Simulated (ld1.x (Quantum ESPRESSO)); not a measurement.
## molybdenum (Mo) TM: all-electron and pseudo phase curves

```json
{"Element": "Mo (Z = 42)", "Generator": "ld1.x (Quantum ESPRESSO) 7.5", "Type": "norm-conserving Troullier–Martins (Kleinman–Bylander form)", "Functional": "PBE", "Relativity": "scalar-relativistic", "Frozen core": "[Kr]", "Valence charge": "6", "Reference configuration": "4d5 5s1 5p0", "Partial waves": "5s (bound): rc 2.70 bohr; 5p (bound, empty): rc 3.10 bohr; 4d (bound): rc 1.75 bohr", "Local potential": "all-electron potential smoothed inside 1.40 bohr (lloc = -2)", "Core correction": "none"}
```

The phase is arctan(r·u′/u) with u = r·R(r), unwrapped; energies in Ry, scanned from -2 to 5 Ry. A pole is an energy at which the radial function vanishes at the test radius. The pseudo phase is shifted by a multiple of π to meet the all-electron one at the reference energy, and phase errors are pseudo minus all-electron; the curves can meet again beyond the range given. Levels narrower than the energy grid can be missing from the lists of poles.

```tsv
channel	radius (bohr)	reference energy (Ry)	poles, all-electron	poles, pseudo	unbroken range about the reference energy with phases within 0.05 rad	phase error 1 Ry above the reference energy (rad)
s	3.34	-0.30	0.83	0.79, 4.22	below 1.7	-0.008
p	3.34	-0.08	1.66	-0.63, 1.68	-0.5 to 3.1	+0.008
d	3.34	-0.28	-0.10, 3.30	-0.10, 3.29	the whole range	-0.000
```

Note: ghost states, extra bound levels that the all-electron valence spectrum of the same l lacks: s at -54.2 eV, p at -8.5 eV. A true bound ghost makes a file unfit for plane-wave use.

Phases in the d channel:

```csv
E (Ry),all-electron,pseudo
-2.00,1.358,1.358
-1.52,1.323,1.323
-1.04,1.258,1.258
-0.56,0.993,0.993
-0.08,-1.589,-1.589
0.40,-1.853,-1.853
0.88,-2.135,-2.135
1.36,-3.210,-3.213
1.84,-4.285,-4.287
2.32,-4.541,-4.541
2.80,-4.646,-4.646
3.28,-4.710,-4.711
3.76,-4.762,-4.763
4.24,-4.816,-4.817
4.72,-4.891,-4.893
```

The calculation behind this took 2.1 s of wall time on one thread (processor not recorded).
